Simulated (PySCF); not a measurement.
Identify the compound

An unknown has the formula C₅H₁₀NPSi. Its calculated NMR data are:

$^{1}$H NMR (400 MHz, computed): δ 8.94 (m, 1H), 6.59 (m, 1H), 6.50 (m, 1H), 6.12 (br s, 1H), 5.87 (m, 1H), 5.75 (br s, 1H), 5.68 (m, 2H), 1.23 (m, 2H).

$^{13}$C{$^{1}$H} NMR (computed): δ 176.3 (CH), 152.3 (C), 138.4 (CH), 136.7 (CH2), 132.5 (CH2).

All values are calculated (PySCF 2.14.0 with density-fitted response routines): GFN2-xTB structure, NMR shieldings at PBE0/pcSseg-1/GIAO. No relativistic terms, one computed conformer, gas phase, equivalent nuclei averaged.

δ = σ(ref) − σ, references computed at the same level: $^{1}$H and $^{13}$C against TMS.

Which of these isomers gave the spectra?
A. C=CC(=C)/C=N/[SiH2]P
B. C/N=C/C#C[Si@@H](C)P
C. C[C@@]1(C#N)C[C@@H]1[SiH2]P
D. C=C[C@@H](C#N)[Si@H](C)P
E. C#C[Si@@](N)(P)C(=C)C

Answers

A. 

5 carbon signals for 5 carbons: no two carbons are equivalent. Carbon types of the structure: 1 × C, 2 × CH, 2 × CH2, leaving 4 H on heteroatoms. δC 176.3: C=N carbon. δC 152.3: fully substituted alkene carbon; the olefinic region. δC 138.4: alkene CH; as expected for a trigonal carbon in a double bond. δC 136.7, 132.5: terminal =CH2 carbon; as expected for a trigonal carbon in a double bond. δH 8.94: hydrogen on a C=N carbon.

The others: C=C[C@@H](C#N)[Si@H](C)P would give 7 signals for carbon-bound and other non-exchanging H, not 8; C/N=C/C#C[Si@@H](C)P would give 5 signals for carbon-bound and other non-exchanging H, not 8; C[C@@]1(C#N)C[C@@H]1[SiH2]P would give 7 signals for carbon-bound and other non-exchanging H, not 8; C#C[Si@@](N)(P)C(=C)C would give 5 signals for carbon-bound and other non-exchanging H, not 8.

Splittings by $^{31}$P in the carbon and heteronuclear signals aren't shown, as no couplings were computed. Shifts are as computed. Against solution values, carbons near 30 ppm lie about +3 ppm off and those near 130 ppm about +5 ppm. Of 1309 compounds with measured shifts, 239 miss one by over three times the rms of a fit or turn the order of signals round; such compounds aren't used in these exercises. Multiplicities follow the n + 1 count of equivalent neighbours, as no J values were calculated; m marks all less simple cases, F and P coupling included.

Timing: 5 timed runs behind this (PBE0/pcSseg-1 NMR shielding; inputs of 18 atoms) needed 57 s to 2.4 min of wall time each (median 2 min), on one thread of Arm Neoverse N1 or Intel Xeon at 2.5 GHz. The hosts were shared with other jobs.
